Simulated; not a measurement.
C₅HF₇O₂Zn, SMILES `[F][Zn-]1[O]C(C(F)(F)F)=CC(C(F)(F)F)=[O+]1`. Total charge 0; spin multiplicity 1. For Zn the d shell is correlated and the shells below it are frozen. Scalar relativity is left out up to krypton.

Z-matrix (Å, degrees):
```
C
F 1 1.330
C 1 1.539 2 109.7
F 1 1.330 2 108.5 3 119.9
F 1 1.331 2 108.2 3 -122.9
C 3 1.391 1 118.9 2 -120.1
O 3 1.256 1 113.0 2 59.9
C 6 1.391 3 122.2 1 180.0
H 6 1.078 3 118.9 1 -0.0
Zn 7 1.940 3 123.7 1 -180.0
C 8 1.539 6 118.9 3 -180.0
O 8 1.256 6 128.1 3 0.0
F 10 1.760 7 133.0 3 180.0
F 11 1.331 8 112.4 6 0.0
F 11 1.330 8 109.7 6 -120.4
F 11 1.330 8 109.7 6 120.4
```

Give the diagnostics of a CCSD(T)/def2-TZVPP run (frozen core). (Estimate.)

The program gave: T1 = 0.0159, largest single amplitude 0.067, largest double 0.061, (T) share of the correlation energy 3.6 %, 9 CCSD cycles. The RHF solution is stable towards an unrestricted one. T1 lies under the customary mark of 0.02 for closed shells.
